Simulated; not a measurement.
A set of 12 reactions (ligand exchange), with CCSD(T)/CBS values in kJ/mol:

```
                                                                       reaction      ΔE
                                      `FC[NH][SnH3]` + HI → `[SnH3][I]` + `NCF`  -122.3
                                          `CO[Si]Br` + HCl → `Cl[Si]Br` + CH₃OH    25.4
 `[CH3][In]([F])[O][SiH3]` + `CC(=O)O` → `CC(=O)O[SiH3]` + `[CH3][In]([OH])[F]`    26.4
                                `CB(F)BCl` + `O[SiH3]` → `CB(F)O[SiH3]` + `BCl`  -173.7
                         `FC[NH][SnH3]` + `CC(=O)O` → `CC(=O)[O][SnH3]` + `NCF`   -55.3
`B[CH2][GeH2][F]` + `O[SiH]([SiH3])Cl` → `BO[SiH]([SiH3])Cl` + `[CH3][GeH2][F]`  -115.3
            `B[CH2][GeH2][F]` + `B1N[SiH2]1` → `BN1B[SiH2]1` + `[CH3][GeH2][F]`   -70.7
                      `CO[SiH](F)[O][GeH3]` + H–F → `[F][GeH3]` + `CO[SiH](O)F`    -8.0
                        `FB(F)C(F)(F)F` + `N[SiH3]` → `FB(F)N[SiH3]` + `FC(F)F`  -147.9
                              `B[CH2][SnH2][F]` + NH₃ → `[NH2][SnH2][F]` + `BC`    12.6
                                                  `CBC=O` + NH₃ → `CBN` + `C=O`  -141.0
                      `BC(=C)O[SiH2]F` + `NC[TeH]` → `BNC[TeH]` + `C=CO[SiH2]F`  -138.1
```

Computed with an electronic-structure code on PBE0-D4/def2-TZVP structures; ΔE is electronic, products minus reactants. CCSD(T)/CBS is the MP2 limit (def2-TZVPP, def2-QZVPP) plus CCSD(T) − MP2 in def2-TZVPP, frozen cores. This one scheme is used for every species. DFT in def2-TZVPP. B3LYP here is the variant with VWN-RPA as its local correlation; programs differ in this. def2 core potentials past Kr. For Br, Ge, I, In, Sn, Te outer-core shells are correlated without core-valence functions, which leaves a few kJ/mol of doubt a bond. Scalar relativity is left out up to krypton. Each species was taken in one conformer, which may not be the lowest. Close contacts that the SMILES don't draw, and that count in the energies: Sn···O 2.65 Å in `CC(=O)[O][SnH3]`.

**Question.** Give the mean, mean absolute and largest difference (level minus CCSD(T)/CBS, kJ/mol) for: PBE-D4, r2SCAN-D4, PBE0-D4, B3LYP-D4, ωB97X-V, B2PLYP, PBE, PBE0, B3LYP, HF/def2-TZVPP, SCS-MP2/def2-TZVPP, CCSD(T)/def2-TZVPP, MP2/def2-QZVPP, CCSD/CBS(def2). (An estimate is asked.)

**Answer.** The program gave:
```csv
level,mean,mean absolute,largest
PBE-D4,1.5,5.5,14.0
r2SCAN-D4,-1.2,2.4,-11.3
PBE0-D4,-0.1,3.1,7.2
B3LYP-D4,-2.0,3.1,-8.0
ωB97X-V,-0.8,3.1,-10.1
B2PLYP,-3.1,3.8,-11.3
PBE,0.4,6.5,-16.8
PBE0,-1.1,4.5,-12.3
B3LYP,-3.9,4.8,-18.0
HF/def2-TZVPP,-8.5,11.1,-22.0
SCS-MP2/def2-TZVPP,-1.5,4.5,7.9
CCSD(T)/def2-TZVPP,0.4,3.0,12.2
MP2/def2-QZVPP,-1.1,2.2,-4.8
CCSD/CBS(def2),-0.8,1.4,-3.1
```

The largest T1 diagnostic in the set is 0.016, for `CC(=O)[O][SnH3]` (customary mark 0.02).

CCSD(T)/CBS is a level of theory with its own doubt, and the functionals carry their triple-zeta basis error, so these figures describe this set and don't rank the functionals.

Wall times of runs on species here (2 to 13 atoms): PBE-D4/def2-TZVPP single point (42 runs), 0.2 to 9.1 s each on 2 to 4 threads, plus one NVIDIA H100 GPU for one of the runs; r2SCAN-D4/def2-TZVPP single point (42 runs), 0.5 to 13 s each on 2 to 4 threads, plus one NVIDIA H100 GPU for one of the runs; MP2/def2-QZVPP single point (30 runs), 4.3 to 47 s each on 2 to 4 threads, plus one NVIDIA H100 GPU for 2 of the runs; PBE0-D4/def2-TZVP vibrational analysis (34 runs), 1.2 s to 5.1 min each on 2 to 4 threads, plus one NVIDIA H100 GPU for 2 of the runs. They ran on various AMD EPYC, Arm Neoverse and Intel Xeon processors (where recorded). Some hosts and some GPUs were shared, so the times are rough. The program was a development build.
